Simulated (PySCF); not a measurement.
**Checking a proposed structure**

A compound C4H10FNSi3 gives the data below (simulated from a calculation) and was assigned the structure `C[SiH2][SiH2]/C(=C\F)[SiH2]C#N`.

¹³C{¹H} NMR (computed): δ 191.9 (C), 123.8 (C), 115.9 (C), 26.5 (CH2).

¹H NMR (600 MHz, computed): δ 5.50 (m, 2H), 4.35 (s, 3H), 4.05 (t, 3H), 2.50 (q, 2H).

- shielding tensors at PBE0/pcSseg-1 (GIAO)
- structure optimised with GFN2-xTB
- program: PySCF
- one conformer, no relativistic terms, rapidly exchanging positions averaged, no solvent

References, each an isolated molecule treated in the same way: TMS for ¹H and ¹³C.

Question: Compare with the shifts computed for the proposed structure, pairing carbons in order of shift.

Answer: Atom-mapped SMILES (the numbers label the heavy atoms): `[CH3:1][SiH2:2][SiH2:3]/[C:4](=[CH:5]\[F:6])[SiH2:7][C:8]#[N:9]` (H(Xn): hydrogen on atom n).

| atom | computed for proposal | given list | difference |
| --- | --- | --- | --- |
| C5 | 172.0 | 191.9 | -19.9 |
| C8 | 123.2 | 123.8 | -0.6 |
| C4 | 105.3 | 115.9 | -10.6 |
| C1 | -8.4 | 26.5 | -34.9 |

The rms difference is 20.8 ppm and the largest -34.9 ppm at C1 (methyl carbon bonded to Si). The carbon types in order of shift don't match either: CH, C, C, CH3 for the proposal against C, C, C, CH2 in the data. The proposal doesn't fit.

Question: Which isomer fits?

Answer: `N#C/C([SiH3])=C(/C[SiH3])[SiH2]F`.

- Carbon types of the structure: 3 × C, 1 × CH2, leaving 8 H on heteroatoms.
- δC 191.9, 115.9: fully substituted alkene carbon.
- δC 123.8: nitrile carbon; C≡N carbons fall here, among the sp2 signals but without a proton.
- δC 26.5: allylic sp3 CH2 bonded to Si.
- δH 2.50: hydrogen on an allylic sp3 CH2 bonded to Si; allylic position.

Other isomers checked: N#C[C@@H]1C[SiH2][SiH2][C@@H](F)[SiH2]1 (rms 64.8 ppm).

The data come from this structure; uniqueness wasn't tested.

Splittings by ¹⁹F in the carbon and heteronuclear signals aren't shown, as no couplings were computed. Shifts are as computed. Against solution values, carbons near 30 ppm lie about +3 ppm off and those near 130 ppm about +5 ppm. Of 1309 compounds with measured shifts, 239 miss one by over three times the rms of a fit or turn the order of signals round; such compounds aren't used in these exercises. No couplings were computed; multiplicities are counted from neighbouring protons, with m where these are inequivalent, close in shift, in a saturated or five-membered ring or joined by F or P, and br s for small geminal =CH2 splittings.

Run times: 3 timed runs behind this (PBE0/pcSseg-1 NMR shielding; inputs of 19 atoms) took 50 to 89 s of wall time each, on one thread of Arm Neoverse N1 or Arm Neoverse V1. The hosts were shared with other jobs.
